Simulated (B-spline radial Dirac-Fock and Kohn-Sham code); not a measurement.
**Cf⁴⁺: L2-M23M23 lines in intermediate coupling**

System: the Cf⁴⁺ ion, configuration [Rn] 5f8.

Level of theory: Dirac-Fock ΔSCF + Breit + QED; an atomic code on a B-spline grid. The two-hole levels come from diagonalising the Coulomb interaction among the jj configurations; intensities are independent-particle Coulomb rates. Kinetic energies are from the vacuum level. Correlation energy is missing from these numbers. Open outer shells are spectators and are not coupled to the holes.

```tsv
kinetic energy (eV)	J	leading jj holes (weight)	leading LS term (weight)	intensity (%)
12222.4	0	M2M2 (1.00)	³P0 (0.66)	29.8
13466.3	2	M2M3 (1.00)	¹D2 (0.67)	47.3
13479.5	1	M2M3 (1.00)	³P1 (1.00)	21.9
14682.2	0	M3M3 (1.00)	¹S0 (0.66)	0.5
14708.8	2	M3M3 (1.00)	³P2 (0.67)	0.4
```

The strongest line, by its leading LS label ¹D2, lies at 13466.3 eV. The mean weight of the leading component is 1.00 in jj and 0.73 in LS coupling, so jj labels describe these levels better.

Values without a named source are computed, but for edge energies of neutral atoms, which are taken from tables.
